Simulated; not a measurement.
Isolated molecules relaxed with PBE0-D4/def2-TZVP; ΔE leaves out vibrations. CBS: MP2 limit from def2 TZ/QZ plus the TZ coupled-cluster correction, frozen cores. This one scheme is used for every species. Functionals use def2-TZVPP. HSE06 is defined as in plane-wave codes. Elements past krypton have def2 core potentials. For In outer-core shells are correlated without core-valence functions, which leaves a few kJ/mol of doubt a bond. Each species was taken in one conformer, which may not be the lowest.

`C[N](C)[In]([NH2])[OH]` + silanol → `C[N](C)[In]([OH])[O][SiH3]` + NH₃  (ligand exchange at the In–N bond)

| level | ΔE (kJ/mol) |
| --- | --- |
| PBE-D4 | -40.0 |
| r2SCAN | -43.2 |
| HSE06 | -38.0 |
| MP2/def2-SVP | -57.0 |

**Question.** What does CCSD(T)/CBS give? (Estimate.)

**Answer.** The calculation gave: -45.3 kJ/mol. The listed levels differ from it by 5.3, 2.1, 7.3, -11.7 kJ/mol.

Largest T1 diagnostic among the species: 0.015.

In def2-TZVPP, CCSD(T) changes the Hartree–Fock value by +4.6 kJ/mol (the triples alone add −0.2 kJ/mol) and MP2 changes it by +6.0 kJ/mol. At CCSD(T), def2-SVP lies −10.8 kJ/mol from the extrapolated value and def2-TZVPP +0.5 kJ/mol. The D4 term adds −5.6 kJ/mol with B3LYP and −3.5 kJ/mol with PBE0; it sums over pairs of atoms, weighted by their polarisabilities, and B3LYP, whose exchange is more repulsive, gets the larger term.

B3LYP here is the variant with VWN-RPA as its local correlation; programs differ in this.

CCSD(T)/CBS has its own doubt, a few kJ/mol and more with outer-core shells, so smaller differences from it don't rank the levels.

Wall times of runs on species here (4 to 17 atoms): CCSD(T)/def2-SVP single point (4 runs), 0.4 to 4 s each on 2 threads, plus one NVIDIA H100 GPU for 2 of the runs; PBE0-D4/def2-TZVP vibrational analysis (3 runs), 7.5 s to 2.5 min each on 2 threads, plus one NVIDIA H100 GPU for one of the runs. The processor was AMD EPYC 7R13 (where recorded). Some hosts and some GPUs were shared, and the program was a development build.
